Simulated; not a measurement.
Basis sets compared for cis-Mo(NH3)2(CO)4 (C₄H₆MoN₂O₄). Total charge 0; singlet. Geometry PBE-D4/def2-SVP. The program on 2 threads of AMD EPYC 7R13 on a shared host and a share (18 GiB) of an NVIDIA H100 80GB HBM3; times are rough, and most runs start from earlier orbitals.

```xyz
17

Mo    0.210    0.349   -0.128
N    -1.893   -0.625   -0.495
H    -2.138   -0.447   -1.478
H    -2.636   -0.189    0.067
H    -1.980   -1.643   -0.362
C     1.984    1.112    0.205
O     3.047    1.569    0.405
N     0.627   -1.490    1.268
H     1.148   -1.140    2.083
H     1.234   -2.189    0.822
H    -0.183   -2.000    1.648
C    -0.197    1.871   -1.294
O    -0.440    2.783   -1.993
C    -0.474    1.467    1.427
O    -0.820    2.184    2.283
C     1.004   -0.580   -1.752
O     1.506   -1.032   -2.706
```

In the def2 sets Mo takes a core potential; there is no spin–orbit coupling.

Binding counts from free atoms (Mo septet, N quartet, H doublet, C triplet, O triplet) in the same basis, without a counterpoise term.

```
           level  functions  energy (Eh)  HOMO (eV)  LUMO (eV)  binding per atom (eV)  wall time
 PBE-D4/def2-SVP        201    -633.8127      -4.31      -1.88                   5.00      4.7 s
PBE0-D4/def2-SVP        201    -633.7337      -5.32      -1.14                   4.72      7.5 s
```

Q: Estimate the rows for PBE-D4/def2-TZVP, PBE0-D4/def2-TZVP (with forces).

A: 
```
                          level  functions  energy (Eh)  HOMO (eV)  LUMO (eV)  binding per atom (eV)  wall time
               PBE-D4/def2-TZVP        386    -634.4928      -4.53      -2.15                   4.94      6.5 s
PBE0-D4/def2-TZVP (with forces)        386    -634.4115      -5.46      -1.39                   4.67       11 s
```
